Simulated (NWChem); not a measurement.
System: GaH4SCl; SMILES of its parts S.[Cl][GaH2]

```xyz
7

Ga     0.8499     0.2657     0.0328
H      1.3351     0.1507    -1.4491
H      1.6942     0.1080     1.3393
Cl    -0.9779     1.4595     0.2867
S     -0.4150    -2.0429     0.1601
H     -1.1322    -1.6754     1.2455
H     -1.3876    -1.6407    -0.6883
```
Atoms are numbered in this order, from 1.

Computed with NWChem. Pople sets run with spherical d functions. All runs use the structure optimised with PBE0/def2-SVP. GIAO values for the isolated, static molecule; σ is the absolute isotropic shielding, δ = σ(reference) − σ with the isolated reference molecule computed at the same levels (1H: tetramethylsilane).

```tsv
level	σ Ga1 (ppm)	δ H2 (ppm)	σ Cl4 (ppm)	σ S5 (ppm)	δ H6 (ppm)
LDA (Slater exchange, VWN5)/pcSseg-1	1314.4	5.73	866.3	607.8	2.49
B3LYP/6-31G*	…	…	…	…	…
BHandHLYP/pcSseg-1	1510.1	4.81	964.8	628.8	2.55
B3LYP/6-311G**	1438.2	5.49	907.2	601.1	2.40
```

Question: Some entries are withheld; supply them.

Answer: 
- B3LYP/6-31G*, σ Ga1 (ppm): 1641.2
- B3LYP/6-31G*, δ H2 (ppm): 5.58
- B3LYP/6-31G*, σ Cl4 (ppm): 930.4
- B3LYP/6-31G*, σ S5 (ppm): 612.8
- B3LYP/6-31G*, δ H6 (ppm): 1.99
